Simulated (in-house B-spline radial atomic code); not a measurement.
# Response and correlation of the nobelium ion No⁹⁰⁺

Closed shell [Ne] 3s2. Computed with a B-spline radial code for spherical atoms: Dirac-Hartree-Fock, relativistic RPA (time-dependent Dirac-Hartree-Fock) for the response and second-order many-body perturbation theory for correlation, no-pair Dirac-Coulomb Hamiltonian, finite nucleus.

Command:
```bash
python run_mb.py task.json out
```
Settings (nuclear radius in fm, box in bohr, cutoff in hartree):
```
basis_form          2
Z                   102
core_configuration  [Ne] 3s2
rms_radius          5.89892
mass_number         259
speed_of_light      137.036
box_radius          1.219
lmax                7
intervals           53
virtual_cutoff      260100.0
```

Cost of the run: 0.9 s on 1 thread of Arm Neoverse V1, on a shared host.

```
multipole (bohr³, bohr⁵, bohr⁷)   uncoupled  coupled RPA
                         dipole  0.00049565   0.00062339
                     quadrupole  1.9949e-06   2.0818e-06
                       octupole  2.0968e-08            ?
```

(1) What is the coupled octupole polarisability?

(2) Which subshells carry the dipole polarisability?

(3) What does the dipole shielding factor come to?

Dipole polarisability at imaginary frequency:

| u (Eh) | α(iu) (bohr³) |
| --- | --- |
| 0 | 0.0006234 |
| 17.4 | 0.0002748 |
| 43.4 | 0.0001609 |
| 86.8 | 9.378e-05 |
| 130 | 6.05e-05 |
| 174 | 4.274e-05 |
| 260 | 2.65e-05 |
| 347 | 1.907e-05 |
| 434 | 1.486e-05 |
| 608 | 1.015e-05 |
| 868 | 6.568e-06 |
| 1300 | 3.746e-06 |
| 1740 | 2.384e-06 |
| 2600 | 1.212e-06 |
| 4340 | 4.812e-07 |
| 8680 | 1.299e-07 |

(4) What dispersion coefficients follow for two such ions (the dispersion part alone)?

Lowest J = 1 odd-parity excitations:

| energy (eV) | oscillator strength | leading channel | weight |
| --- | --- | --- | --- |
| 261.61 | 0.0411 | 3s1/2 → p1/2 | 1.0 |
| 2135.4 | 0.999 | 3s1/2 → p3/2 | 0.999 |
| 7404.9 | 0.27 | 3s1/2 → p1/2 | 1.0 |
| 8154.5 | 0.122 | 3s1/2 → p3/2 | 1.0 |
| 10534 | 0.0691 | 3s1/2 → p1/2 | 1.0 |
| 10907 | 0.0488 | 3s1/2 → p3/2 | 1.0 |
| 12175 | 0.0293 | 3s1/2 → p1/2 | 1.0 |
| 12387 | 0.0245 | 3s1/2 → p3/2 | 1.0 |

Second-order correlation energy by the highest angular momentum of the excited pair (hartree): s -0.04152, p -0.3133, d -0.2578, f -0.06005, g -0.02122, h -0.007937, i -0.0036, k -0.001865.

(5) What is the second-order correlation energy at the partial-wave limit?

## Answers

(1) 2.1278e-08 atomic units, +1 % against the uncoupled value.

(2) 3s1/2 99.1 %, 2p3/2 0.7 %, 2p1/2 0.1 %.

(3) The dipole shielding factor is 0.115, against the exact N/Z = 12/102 = 0.118 of the non-relativistic theorem.

(4) C6 = (3/π)∫α(iu)²du = 5.671e-06 hartree·bohr⁶ and C8 = 2.108e-07 hartree·bohr⁸.

(5) The listed waves sum to -0.70724 hartree; extrapolating the increments as (l + 1/2)⁻⁴ gives -0.71105 hartree, -1.61 eV per electron.
